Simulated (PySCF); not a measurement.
These 7 structures share the formula C7H15B. Level of theory: PBE0-D3(BJ)/def2-SVP geometry optimisation, gas phase in PySCF 2.14.0. One conformer each; no zero-point energy, no entropy. No frequencies were run at this level. Point groups hold within 0.08 Å.

Question: Rank from lowest to highest electronic energy at this level (kcal/mol).
A. `[BH2:1][CH:2]1[CH2:3][CH2:4][CH2:5][CH2:6][CH2:7][CH2:8]1` with H–B1–C2–C3 20° and -167°, B1–C2–C3–C4 -134°, C2–C3–C4–C5 -70°, C3–C4–C5–C6 52°, C4–C5–C6–C7 -69°
B. `[CH3:1][CH2:2][CH2:3][BH:4][CH:5]1[CH2:6][CH2:7][CH2:8]1` with C1–C2–C3–B4 -69°, C2–C3–B4–C5 160°, C3–B4–C5–C6 131°, B4–C5–C6–C7 -146°, C5–C6–C7–C8 17°, C6–C7–C8–C5 -17°, B4–C5–C8–C7 144°
C. `[CH3:1][CH2:2][C@@H:3]1[CH2:4][BH:5][CH2:6][C@@H:7]1[CH3:8]` with C1–C2–C3–C4 -65°, C2–C3–C4–B5 -158°, C3–C4–B5–C6 9°, C4–B5–C6–C7 15°, B5–C6–C7–C8 90°
D. `[CH3:1][B:2]([CH3:3])[CH2:4][CH:5]=[C:6]([CH3:7])[CH3:8]` with C1–B2–C4–C5 -179°, B2–C4–C5–C6 98°
E. `[BH2:1][CH2:2]/[C:3]([CH3:4])=[C:5](\[CH3:6])[CH2:7][CH3:8]` with H–B1–C2–C3 -84° and 112°, B1–C2–C3–C4 103°, C3–C5–C7–C8 -99°
F. `[CH3:1][C@@H:2]1[BH:3][CH2:4][CH2:5][CH2:6][C@H:7]1[CH3:8]` with C1–C2–B3–C4 -155°, C2–B3–C4–C5 21°, B3–C4–C5–C6 -40°, C4–C5–C6–C7 61°
G. `[CH2:1]=[C:2]([CH3:3])[CH2:4][CH2:5][B:6]([CH3:7])[CH3:8]` with C1–C2–C4–C5 120°, C2–C4–C5–B6 76°, C4–C5–B6–C7 -147°

Answer: F (0.0), C (2.8), D (6.3), G (9.6), A (17.1), E (25.8), B (26.5).

As drawn, the highest has a four-membered ring, which the lowest lacks. Neighbours under 2.5 kcal/mol apart (BC/C(C)=C(\C)CC and CCCBC1CCC1) can change places with a better method, another conformer or zero-point energy.

| SMILES | E (Eh) | E rel (kcal/mol) | dipole (D) | point group | A, B, C (MHz) |
| --- | --- | --- | --- | --- | --- |
| C[C@@H]1BCCC[C@H]1C | -300.06146 | 0.0 | 0.47 | C1 | 2645, 1848, 1183 |
| CC[C@@H]1CBC[C@@H]1C | -300.05705 | 2.8 | 0.51 | C1 | 3170, 1508, 1192 |
| CB(C)CC=C(C)C | -300.05141 | 6.3 | 0.25 | C1 | 3606, 941.9, 884.9 |
| C=C(C)CCB(C)C | -300.04610 | 9.6 | 0.61 | C1 | 3180, 1086, 1053 |
| BC1CCCCCC1 | -300.03420 | 17.1 | 0.87 | C1 | 2862, 1767, 1230 |
| BC/C(C)=C(\C)CC | -300.02034 | 25.8 | 2.41 | C1 | 2653, 1688, 1375 |
| CCCBC1CCC1 | -300.01924 | 26.5 | 0.49 | C1 | 5570, 786.6, 761.1 |

Q: How do the relative energies change in single points at PBE0/pcSseg-1 (no added dispersion term) on the same geometries?

A: 
```csv
SMILES,PBE0-D3(BJ)/def2-SVP (kcal/mol),PBE0/pcSseg-1 (kcal/mol),shift
C[C@@H]1BCCC[C@H]1C,0.0,0.0,0.0
CC[C@@H]1CBC[C@@H]1C,2.8,2.7,-0.1
CB(C)CC=C(C)C,6.3,3.7,-2.6
C=C(C)CCB(C)C,9.6,7.5,-2.1
BC1CCCCCC1,17.1,17.6,+0.5
BC/C(C)=C(\C)CC,25.8,25.8,0.0
CCCBC1CCC1,26.5,24.7,-1.8
```

Each column counts from its own lowest isomer. The lowest isomer stays, but the order above it changes; the largest shift is 2.6 kcal/mol.

Q: As an exercise, what shares would exp(−E/RT) give at 500 K from these electronic energies alone (no entropy, no degeneracies)?

A: RT = 0.994 kcal/mol: C[C@@H]1BCCC[C@H]1C 94.0 %, CC[C@@H]1CBC[C@@H]1C 5.8 %, CB(C)CC=C(C)C 0.2 %, C=C(C)CCB(C)C under 0.1 %, BC1CCCCCC1 under 0.1 %, BC/C(C)=C(\C)CC under 0.1 %, CCCBC1CCC1 under 0.1 %.

Wall-clock times with 23 atoms in the input: PBE0/pcSseg-1 NMR shielding (7 runs), 55 s to 2.5 min each; PBE0-D3(BJ)/def2-SVP geometry optimisation (7 runs), 2.6 to 10 min each. They ran on one thread of various Arm Neoverse and Intel Xeon processors. Each time covers all that its run computed. The hosts were shared, so the times are rough.
